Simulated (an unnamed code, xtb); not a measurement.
This singlet lies 1.01 eV below the relaxed triplet at the level frozen-core CCSD(T)/6-31g // B3LYP-D3(BJ)/def2-TZVP (unnamed code).

All values below come from GFN2-xTB in xtb.

```
xtb start.xyz --ohess tight --gfn 2 --chrg 0 --uhf 0 --iterations 400

# start.xyz
10

B      0.358576     1.206384     0.269860
C      1.256484    -0.072798     0.066459
C      0.426895    -1.074754    -0.131821
C     -0.949236    -0.672639    -0.095683
C     -1.093182     0.620098     0.129280
H      0.672989     2.317893     0.000435
H      2.348464    -0.061636     0.096196
H      0.804552    -2.095851    -0.302807
H     -1.802523    -1.340167    -0.235434
H     -2.023020     1.173470     0.203516
```

Output:

```
[...]
        25                          0.6783742              18.4595
      -------------------------------------------------------------
                  HL-Gap            0.0609438 Eh            1.6584 eV
             Fermi-level           -0.3434962 Eh           -9.3470 eV


         :::::::::::::::::::::::::::::::::::::::::::::::::::::
         ::                     SUMMARY                     ::
         :::::::::::::::::::::::::::::::::::::::::::::::::::::
         :: total energy             -12.251841887756 Eh    ::
         :: gradient norm              0.000114944114 Eh/a0 ::
         :: HOMO-LUMO gap              1.658366164368 eV    ::
         ::.................................................::
         :: SCC energy               -12.474058070499 Eh    ::
         :: -> isotropic ES            0.019023192664 Eh    ::
         :: -> anisotropic ES          0.003991900423 Eh    ::
         :: -> anisotropic XC          0.008598807635 Eh    ::
         :: -> dispersion             -0.005477135651 Eh    ::
         :: repulsion energy           0.222216182742 Eh    ::
         :: add. restraining           0.000000000000 Eh    ::
         :: total charge               0.000000000000 e     ::
         :::::::::::::::::::::::::::::::::::::::::::::::::::::

           -------------------------------------------------
          |                Numerical Hessian                |
           -------------------------------------------------
step length          :   0.00500
SCC accuracy         :   0.30000
Hessian scale factor :   1.00000
frozen atoms in %    :   0.00000    0
RMS gradient         :   0.00011
estimated CPU  time      0.00 min
estimated wall time      0.00 min

writing file <hessian>.

 projected vibrational frequencies (cm⁻¹)
eigval :       -0.00    -0.00    -0.00     0.00     0.00     0.00
eigval :      133.74   371.99   611.31   691.01   692.17   789.53
eigval :      802.92   822.45   896.30   897.57   918.56  1013.65
eigval :     1066.17  1100.77  1114.88  1242.38  1299.17  1591.41
eigval :     1607.79  2694.05  3074.38  3081.69  3102.31  3104.50
           -------------------------------------------------
          |                Property Printout                |
           -------------------------------------------------

    * Orbital Energies and Occupations

         #    Occupation            Energy/Eh            Energy/eV
      -------------------------------------------------------------
         1        2.0000           -0.6257858             -17.0285
         2        2.0000           -0.5914207             -16.0934
         3        2.0000           -0.5593676             -15.2212
         4        2.0000           -0.5207921             -14.1715
         5        2.0000           -0.5179673             -14.0946
         6        2.0000           -0.4899323             -13.3317
         7        2.0000           -0.4547430             -12.3742
         8        2.0000           -0.4531481             -12.3308
         9        2.0000           -0.4383438             -11.9279
        10        2.0000           -0.4131294             -11.2418
        11        2.0000           -0.4082428             -11.1089
        12        2.0000           -0.3739681             -10.1762 (HOMO)
        13                         -0.3130244              -8.5178 (LUMO)
        14                         -0.1502040              -4.0873
        15                         -0.1472755              -4.0076
        16                          0.1090709               2.9680
        17                          0.1339292               3.6444
        18                          0.1473843               4.0105
        19                          0.1729478               4.7061
        20                          0.2446156               6.6563
        21                          0.3377932               9.1918
        22                          0.3677811              10.0078
        23                          0.4071346              11.0787
       ...                                ...                  ...
        25                          0.6783743              18.4595
      -------------------------------------------------------------
                  HL-Gap            0.0609438 Eh            1.6584 eV
             Fermi-level           -0.3434962 Eh           -9.3470 eV

     #   Z          covCN         q      C6AA      α(0)
     1   5 B        2.820     0.256    17.486     6.985
     2   6 C        2.851    -0.119    31.024     9.129
     3   6 C        2.962    -0.022    28.547     8.764
     4   6 C        2.962    -0.022    28.547     8.764
     5   6 C        2.851    -0.119    31.024     9.129
     6   1 H        0.941    -0.080     4.917     3.467
     7   1 H        0.926     0.025     2.661     2.551
     8   1 H        0.926     0.029     2.605     2.524
     9   1 H        0.926     0.029     2.604     2.524
    10   1 H        0.926     0.025     2.661     2.551

 Mol. C6AA /au·bohr⁶  :       1204.074815
 Mol. C8AA /au·bohr⁸  :      30265.896257
 Mol. α(0) /au        :         56.386527

Wiberg/Mayer (AO) data.
largest (>0.10) Wiberg bond orders for each atom

 ---------------------------------------------------------------------------
     #   Z sym  total        # sym  WBO       # sym  WBO       # sym  WBO
 ---------------------------------------------------------------------------
     1   5 B    3.179 --     2 C    1.001     5 C    1.001     6 H    0.978
     2   6 C    3.970 --     3 C    1.884     1 B    1.001     7 H    0.975
     3   6 C    3.985 --     2 C    1.884     4 C    1.024     8 H    0.970
     4   6 C    3.985 --     5 C    1.884     3 C    1.024     9 H    0.970
     5   6 C    3.970 --     4 C    1.884     1 B    1.001    10 H    0.975
     6   1 H    0.994 --     1 B    0.978
     7   1 H    0.999 --     2 C    0.975
     8   1 H    0.999 --     3 C    0.970
     9   1 H    0.999 --     4 C    0.970
    10   1 H    0.999 --     5 C    0.975
 ---------------------------------------------------------------------------

Topologies differ in total number of bonds
Writing topology from bond orders to xtbtopo.mol

molecular dipole:
                 x           y           z       tot (Debye)
 q only:        0.010       0.035       0.004
   full:       -0.067      -0.232      -0.025       0.616
molecular quadrupole (traceless):
                xx          xy          yy          xz          yz          zz
 q only:       -0.213       0.171       0.326       0.018       0.048      -0.113
  q+dip:        1.223       0.293       2.103       0.055       0.582      -3.326
   full:       -0.017      -0.021      -0.082      -0.002      -0.019       0.099

           -------------------------------------------------
          |                Geometry Summary                 |
Molecule has the following symmetry elements: (C2) 2*(sigma)
It seems to be the C2v point group
           -------------------------------------------------

      molecular mass/u    :       63.8936754
   center of mass at/Å    :       -0.0009654      -0.0033328      -0.0002847
  moments of inertia/u·Å² :        0.5505158E+02   0.6354973E+02   0.1186013E+03
rotational constants/cm⁻¹ :        0.3062152E+00   0.2652668E+00   0.1421370E+00

 * 7 selected distances

     #   Z          #   Z                                           value/Å
     2   6 C        3   6 C                                       1.3364693
     4   6 C        5   6 C                                       1.3364746 (max)
     1   5 B        6   1 H                                       1.1650163
     2   6 C        7   1 H                                       1.0780236 (min)
     3   6 C        8   1 H                                       1.0793467
     4   6 C        9   1 H                                       1.0793273
     5   6 C       10   1 H                                       1.0780334

 * 3 distinct bonds (by element types)

   Z      Z             #   av. dist./Å        max./Å        min./Å
   1 H    5 B           1     1.1650163     1.1650163     1.1650163
   1 H    6 C           4     1.0786827     1.0793467     1.0780236
   6 C    6 C           2     1.3364719     1.3364746     1.3364693

           -------------------------------------------------
          |               Frequency Printout                |
           -------------------------------------------------
 projected vibrational frequencies (cm⁻¹)
eigval :       -0.00    -0.00    -0.00     0.00     0.00     0.00
eigval :      133.74   371.99   611.31   691.01   692.17   789.53
eigval :      802.92   822.45   896.30   897.57   918.56  1013.65
eigval :     1066.17  1100.77  1114.88  1242.38  1299.17  1591.41
eigval :     1607.79  2694.05  3074.38  3081.69  3102.31  3104.50
 reduced masses (amu)
   1:  9.93   2: 10.79   3:  9.88   4: 10.31   5:  9.95   6:  9.70   7:  5.88   8:  8.43
   9:  4.37  10: 10.99  11: 10.72  12:  4.45  13:  4.00  14:  3.54  15:  7.44  16:  4.01
  17:  3.33  18:  9.69  19:  7.99  20:  1.65  21:  1.80  22:  4.39  23:  6.11  24: 11.72
  25: 11.30  26:  1.87  27:  1.79  28:  1.83  29:  1.90  30:  1.94
 IR intensities (km·mol⁻¹)
   1:  0.11   2:  0.05   3:  0.16   4:  0.07   5:  0.19   6:  0.02   7:  1.04   8:  0.00
   9: 17.17  10:  0.37  11:  2.55  12:171.94  13:  0.01  14:  0.20  15: 15.72  16:  0.00
  17:  0.01  18:  4.69  19: 49.60  20:  6.74  21:  3.26  22:  1.62  23: 16.57  24: 17.12
  25:  1.18  26:145.46  27: 10.33  28: 75.88  29:124.79  30:  1.74
 Raman intensities (Ä⁴*amu⁻¹)
   1:  0.00   2:  0.00   3:  0.00   4:  0.00   5:  0.00   6:  0.00   7:  0.00   8:  0.00
   9:  0.00  10:  0.00  11:  0.00  12:  0.00  13:  0.00  14:  0.00  15:  0.00  16:  0.00
  17:  0.00  18:  0.00  19:  0.00  20:  0.00  21:  0.00  22:  0.00  23:  0.00  24:  0.00
  25:  0.00  26:  0.00  27:  0.00  28:  0.00  29:  0.00  30:  0.00
 output can be read by thermo (or use thermo option).
 writing <g98.out> molden fake output.
 recommended (thermochemical) frequency scaling factor: 1.0
           -------------------------------------------------
          |             Thermodynamic Functions             |
           -------------------------------------------------

c2v symmetry found (for desy threshold:  0.10E+00) used in thermo

          ...................................................
          :                      SETUP                      :
          :.................................................:
          :  # frequencies                          24      :
          :  # imaginary freq.                       0      :
          :  linear?                             false      :
          :  only rotor calc.                    false      :
          :  symmetry                              c2v      :
          :  rotational number                       2      :
          :  scaling factor                  1.0000000      :
          :  rotor cutoff                   50.0000000 cm⁻¹ :
          :  imag. cutoff                  -20.0000000 cm⁻¹ :
          :.................................................:

    mode    ω/cm⁻¹     T·S(HO)/kcal·mol⁻¹    T·S(FR)/kcal·mol⁻¹   T·S(vib)
   ------------------------------------------------------------------------
       1    133.74    -0.86209 ( 98.08%)    -0.76460 (  1.92%)    -0.86022
   ------------------------------------------------------------------------

   temp. (K)  partition function   enthalpy   heat capacity  entropy
                                   cal/mol     cal/K/mol   cal/K/mol   J/K/mol
 298.15  VIB   3.26                 1211.218     11.196      6.402
         ROT  0.246E+05              888.752      2.981     23.073
         INT  0.801E+05             2099.970     14.177     29.475
         TR   0.494E+27             1481.254      4.968     38.365
         TOT                        3581.2243    19.1452    67.8406   283.8451

       T/K    H(0)-H(T)+PV         H(T)/Eh          T*S/Eh         G(T)/Eh
   ------------------------------------------------------------------------
    298.15    0.570704E-02    0.802503E-01    0.322333E-01    0.480170E-01
   ------------------------------------------------------------------------

         :::::::::::::::::::::::::::::::::::::::::::::::::::::
         ::                  THERMODYNAMIC                  ::
         :::::::::::::::::::::::::::::::::::::::::::::::::::::
         :: total free energy         -12.203824869671 Eh   ::
         ::.................................................::
         :: total energy              -12.251841887761 Eh   ::
         :: zero point energy           0.074543231337 Eh   ::
         :: G(RRHO) w/o ZPVE           -0.026526213246 Eh   ::
         :: G(RRHO) contrib.            0.048017018090 Eh   ::
         :::::::::::::::::::::::::::::::::::::::::::::::::::::

optimized geometry written to: xtbopt.xyz

           -------------------------------------------------
          | TOTAL ENERGY              -12.251841887761 Eh   |
          | TOTAL ENTHALPY            -12.171591612194 Eh   |
          | TOTAL FREE ENERGY         -12.203824869671 Eh   |
          | GRADIENT NORM               0.000114935241 Eh/α |
          | HOMO-LUMO GAP               1.658363965696 eV   |
           -------------------------------------------------

------------------------------------------------------------------------
```

Cost: around 0.29 core-seconds (rough).
